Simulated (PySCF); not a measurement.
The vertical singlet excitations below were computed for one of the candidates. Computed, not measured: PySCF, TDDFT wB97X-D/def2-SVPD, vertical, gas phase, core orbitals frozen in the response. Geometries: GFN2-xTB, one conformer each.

| state | E (eV) | f | main configurations (H = HOMO, L = LUMO) |
| --- | --- | --- | --- |
| S1 | 6.54 | 0.020 | H→L (73%), H→L+1 (15%) |
| S2 | 6.83 | 0.108 | H→L+2 (54%), H→L+3 (28%), H→L+1 (9%) |
| S3 | 6.94 | 0.166 | H→L+3 (64%), H→L+2 (27%) |
| S4 | 7.29 | 0.0063 | H→L+1 (62%), H→L+5 (12%), H→L (9%) |
| S5 | 7.81 | 0.055 | H→L+4 (78%) |
| S6 | 8.25 | 0.026 | H→L+5 (41%), H→L+7 (15%), H→L (9%) |
| S7 | 8.32 | 0.0035 | H→L+7 (28%), H→L+8 (28%), H→L+5 (23%) |
| S8 | 8.76 | 0.0013 | H-1→L+2 (53%), H-3→L+2 (10%) |

Triplets computed (Tamm–Dancoff): 4.49, 6.57, 6.81 eV.

Question: Which candidate is it? All have the formula C6H12O.
A. `OCC1CCCC1`
B. `CC[C@@H](C)C(C)=O`
C. `C/C=C/OC(C)C`
D. `C1CCCOCC1`

Answer: C. Its S1 lies at 6.54 eV; the nearest of the others has S1 at 7.18 eV. S1 is HOMO→LUMO (73%), HOMO→LUMO+1 (15%). Löwdin shares by element: HOMO carbon 61% or more, oxygen 24%; LUMO carbon 36% or more, hydrogen 7% or more (atoms not listed hold the other 57%). At the same level the other candidates give, for their lowest levels:
- `C1CCCOCC1`: 7.36 eV (f 0.017); 7.96 eV (f 0.029); 8.12 eV (f 0.045); 8.40 eV (f 0.005); 8.70 eV (f 0.011); T1 7.25 eV; HOMO -9.05, LUMO 2.41 eV
- `OCC1CCCC1`: 7.18 eV (f 0.005); 8.39 eV (f 0.018); 8.56 eV (f 0.004); 8.67 eV (f 0.014); 8.80 eV (f 0.042); T1 6.95 eV; HOMO -9.65, LUMO 2.27 eV
- `CC[C@@H](C)C(C)=O`: 4.48 eV (f 0.000); 7.31 eV (f 0.020); 7.89 eV (f 0.007); 8.17 eV (f 0.023); 8.27 eV (f 0.001); T1 3.97 eV; HOMO -9.07, LUMO 1.44 eV

Conformer computed: `[CH3:1]/[CH:2]=[CH:3]/[O:4][CH:5]([CH3:6])[CH3:7]`: C2–C3–O4–C5 0°, C3–O4–C5–C6 159°.

Time and hardware: 4 timed runs behind this (TDDFT wB97X-D/def2-SVPD; inputs of 19 atoms) took 53 to 64 s of wall time each, on one thread (processor not recorded).
